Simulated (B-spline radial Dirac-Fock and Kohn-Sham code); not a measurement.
Radiative decay of the 3d3/2 hole in Ac²⁺

System: Ac²⁺ in the configuration [Rn] 7s1.

Method: independent-particle radiative and Coulomb Auger rates from relativistic LDA hole-state orbitals, with Dirac-Fock energies. Computed with a radial atomic solver.

```csv
line,multipole,energy (eV),rate (s⁻¹),share (%)
Mζ2 (M4-N2),E1,2250.5,8.59e+12,3.96
M4-N3,E1,2441.7,7.99e+11,0.369
Mβ (M4-N6),E1,3055.1,2.05e+14,94.5
M4-O2,E1,3153.6,1.90e+12,0.879
M4-O3,E1,3196.1,1.78e+11,0.0822
M4-P2,E1,3350.6,3.43e+11,0.158
```

The listed lines hold 100.0 % of the radiative rate. The radiative width is 0.143 eV in the length form and 0.144 eV in the velocity form; the two differ because the transition energies are not eigenvalue differences of the potential that gave the orbitals.
